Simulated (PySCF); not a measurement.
Screening by computed properties: pick the candidate that meets the target.

Each SMILES stands for a single optimised conformer of the isolated species, non-relativistic unless stated; the electronic structure was computed with PySCF and density fitting.

The conformers computed, where there is a choice (atom-mapped SMILES and torsion angles):
- `[CH2:1]=[C:2]([SiH2:3][O:4][SiH3:5])[S:6][CH3:7]`: C1–C2–Si3–O4 -116°, C2–Si3–O4–Si5 -39°, C1–C2–S6–C7 2°
- `[CH3:1][C:2]#[C:3][Si@@:4]([NH2:5])([PH2:6])[SiH2:7][NH2:8]`: C3–Si4–Si7–N8 -90°, H–N5–Si4–C3 149°, H–N5–Si4–C3 -71°, H–P6–Si4–C3 -38°, H–P6–Si4–C3 55°, H–N8–Si7–Si4 -44°, H–N8–Si7–Si4 176°
- `[CH:1]#[C:2][P:3]([CH3:4])[CH2:5][CH2:6][C:7]([F:8])([F:9])[F:10]`: C2–P3–C5–C6 -72°, P3–C5–C6–C7 -179°, C5–C6–C7–F8 -60°
- `[CH3:1][S:2][c:3]1[cH:4][cH:5][c:6]([CH:7]=[O:8])[p:9][cH:10]1`: C1–S2–C3–C4 -1°, C5–C6–C7–O8 180°
- `[CH3:1][C:2]1=[CH:3][P:4]1[CH2:5][CH2:6][C:7]([F:8])([F:9])[F:10]`: C3–P4–C5–C6 68°, P4–C5–C6–C7 180°, C5–C6–C7–F8 59°
- `[CH3:1][NH2+:2][CH2:3][c:4]1[cH:5][cH:6][n:7][cH:8][cH:9]1`: C1–N2–C3–C4 180°, N2–C3–C4–C5 89°

(1) Wanted: HOMO–LUMO gap below 6 eV (PBE0/pcSseg-1) and dipole moment below 2.6 D (PBE0/pcSseg-1), at GFN2-xTB geometries. Which candidate meets both?
A. `C#CP(C)CCC(F)(F)F`
B. `CC#C[Si@@](N)(P)[SiH2]N`
C. `C=C([SiH2]O[SiH3])SC`
D. `CSc1ccc(C=O)pc1`
E. `CC1=CP1CCC(F)(F)F`

(2) Wanted: smallest rotational constant above 0.65 GHz (GFN2-xTB) and HOMO energy below -6.5 eV (PBE0/pcSseg-1), at GFN2-xTB geometries. Which candidate meets both?
A. `C#CP(C)CCC(F)(F)F`
B. `C[NH2+]Cc1ccncc1`
C. `CC#C[Si@@](N)(P)[SiH2]N`
D. `C=C([SiH2]O[SiH3])SC`

## Answers

(1) C. Computed values:
```
                species  HOMO–LUMO gap  dipole moment
        CSc1ccc(C=O)pc1        4.33 eV         5.83 D
   C=C([SiH2]O[SiH3])SC        5.94 eV         1.80 D
CC#C[Si@@](N)(P)[SiH2]N        6.14 eV         0.90 D
      CC1=CP1CCC(F)(F)F        6.50 eV         2.96 D
      C#CP(C)CCC(F)(F)F        6.93 eV         2.23 D
```

(2) B. Computed values:
```
                species  smallest rotational constant  HOMO energy
      C#CP(C)CCC(F)(F)F                     0.488 GHz     -7.15 eV
CC#C[Si@@](N)(P)[SiH2]N                     0.605 GHz     -6.73 eV
   C=C([SiH2]O[SiH3])SC                     0.687 GHz     -6.35 eV
       C[NH2+]Cc1ccncc1                     0.785 GHz    -10.85 eV
```

Time and hardware: 6 timed runs behind this (PBE0/pcSseg-1 NMR shielding; inputs of 17 to 20 atoms) needed 34 s to 1.7 min of wall time each (median 54 s), on one thread of various Arm Neoverse processors (where recorded). Some hosts were shared with other jobs.
